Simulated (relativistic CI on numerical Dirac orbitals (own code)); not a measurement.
Ts114+: sensitivity of the levels to the model

Base calculation: Dirac-Coulomb-Breit CI, orbitals from a KLI potential per configuration, a model potential for QED, unscaled Slater integrals.

Configurations in the expansion (outside the closed core 1s2): 2s, 2p, 3s, 3p, 3d, 4s, 4p, 4d, 4f, 5s, 5p, 5d, 5f, 5g, 6s, 6p, 6d. Levels of other configurations are missing.

Variants: (1) QED terms removed. Shifts of the energy above 2s 2S_1/2, in eV, for the lowest level and the first level of each name with at least 55 % of one term (blank where a level changes its place among those of its configuration and J or its character, or is not in the variant):

| Level | Base | Δ(1) |
| --- | --- | --- |
| 2s 2S_1/2 | 0.0 | 0.0 |
| 2p 2P°_1/2 | 174.8 | +75.8 |
| 2p 2P°_3/2 | 15273.0 | +94.4 |
| 3s 2S_1/2 | 36599.8 | +92.5 |
| 3p 2P°_1/2 | 36621.2 | +116.0 |
| 3p 2P°_3/2 | 41130.1 | +118.0 |
| 3d 2D_3/2 | 41130.5 | +127.2 |
| 3d 2D_5/2 | 42023.2 | +125.9 |
| 4s 2S_1/2 | 48632.3 | +113.9 |
| 4p 2P°_1/2 | 48637.7 | +123.4 |
| 4p 2P°_3/2 | 50491.7 | +123.9 |
| 4d 2D_3/2 | 50492.5 | +127.5 |
| 4f 2F°_5/2 | 50873.8 | +128.3 |
| 4d 2D_5/2 | 50874.8 | +127.0 |

At this charge energies of transitions that change n are usually good to better than 1 %, and those within a shell (Δn = 0) to a few per cent.

Ionisation energy from the two ground configurations alone: base 62420.7 eV; QED terms removed 62549.2 eV.

Of two timed runs behind this, the shorter needed 0.27 s of wall time and the longer 1.4 s, on one thread (processor not recorded).
